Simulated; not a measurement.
`C[N](C)[SnH2][OH]` + `NC#C[SiH3]` → `NC#[C][SnH2][OH]` + `CN(C)[SiH3]`  (redistribution)

Computed with an electronic-structure code on PBE0-D4/def2-TZVP structures; ΔE is electronic, products minus reactants. CCSD(T)/CBS is the MP2 limit (def2-TZVPP, def2-QZVPP) plus CCSD(T) − MP2 in def2-TZVPP, frozen cores. DFT in def2-TZVPP. B3LYP here is the variant with VWN-RPA as its local correlation; programs differ in this. def2 core potentials past Kr. For Sn outer-core shells are correlated without core-valence functions, which leaves a few kJ/mol of doubt a bond. Each species was taken in one conformer, which may not be the lowest.

**Question.** Is it downhill or uphill in electronic energy at CCSD(T)/CBS, and by how much? (Estimate.)

**Answer.** The program gave: Downhill: ΔE = -25.3 kJ/mol.

**Question.** What do these levels give: PBE-D4, r2SCAN-D4, B2PLYP, B3LYP, HF/def2-TZVPP, MP2/def2-QZVPP? (Estimate.)

**Answer.** Computed: PBE-D4 -21.1, r2SCAN-D4 -24.1, B2PLYP -28.8, B3LYP -27.3, HF/def2-TZVPP -40.8, MP2/def2-QZVPP -27.5 kJ/mol.

Largest T1 diagnostic among the species: 0.014.

From PBE to PBE0 (25 % exact exchange), in def2-TZVPP and without D4, ΔE moves by −6.5 kJ/mol. In def2-TZVPP, CCSD(T) changes the Hartree–Fock value by +8.9 kJ/mol (the triples alone add +2.0 kJ/mol) and MP2 changes it by +9.4 kJ/mol.

Wall-clock times of runs on species here (9 to 14 atoms): PBE-D4/def2-TZVPP single point (4 runs), 1.6 to 2.8 s each on 2 to 4 threads, plus one NVIDIA H100 GPU for one of the runs; PBE0-D4/def2-TZVP vibrational analysis (2 runs), 97 s to 2 min each on 2 to 4 threads. They ran on various AMD EPYC, Arm Neoverse and Intel Xeon processors. The hosts and some GPUs were shared, and the program was a development build.
